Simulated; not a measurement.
H, 1 electrons, occupied as 2p1 (not the ground configuration). Method: non-relativistic Kohn-Sham, PBEsol, spin-unpolarised, spherical densities, point nucleus; without spin polarisation the odd electron is poorly described; computed with a radial shooting solver on a logarithmic mesh with Libxc functionals.

Normalised radial functions P(r) = r R(r), r in bohr:

```
   r/bohr * 1s, o 2p (the largest magnitude, 0.717, reaches the edge; | marks zero, & curves that meet)
   0.1406 o                 *
   0.1703 o                    *
   0.2047 |o                      *
   0.2481 |o                          *
   0.2982 |o                              *
   0.3613 |o                                   *
   0.4343 | o                                      *
   0.5262 |  o                                         *
   0.6325 |   o                                            *
   0.7664 |     o                                             *
   0.9212 |      o                                              *
    1.116 |         o                                            *
    1.342 |            o                                       *
    1.626 |                o                               *
    1.954 |                   o                      *
    2.368 |                        o         *
    2.846 |                          *o
    3.449 |                 *             o
    4.145 |          *                     o
    5.023 |     *                         o
    6.037 |  *                         o
    7.315 |*                     o
    8.793 *               o
    10.65 *         o
    12.81 *    o
    15.52 * o
    18.65 *o
```

1s (empty): eigenvalue -10.679 eV, 0 radial nodes, <r> = 1.58 bohr, 90 % of the charge inside 2.80 bohr. 2p: eigenvalue -1.515 eV, 0 radial nodes, <r> = 5.30 bohr, 90 % of the charge inside 8.42 bohr.

Timing: the calculation behind this took 0.03 s of wall time on one thread (processor not recorded).
